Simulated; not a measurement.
Cartesian coordinates in Å:
```
F 1.3900 1.6199 -1.4880
C 0.8297 0.7683 -0.7293
C 0.2865 -0.0297 -0.0158
Te -0.4709 -1.4384 1.2158
H -2.0353 -0.9200 1.0172
```

The species carries charge 0 and has multiplicity 1. Te takes the def2 core potential.

(1) List the PBE/def2-TZVPP orbital energies in eV. (Estimate.)

Answers

(1) The program gave: Occupied: -662.36, -271.30, -269.53, -164.95, -115.38, -115.25, -115.00, -41.49, -41.44, -41.21, -41.11, -41.09, -32.82, -19.10, -16.74, -15.56, -12.67, -12.64, -10.69, -8.92, -7.48, -6.88, -5.32. Lowest empty: -1.84, -0.98, 0.31, 0.49, 0.56, 2.78, 2.95, 3.41.
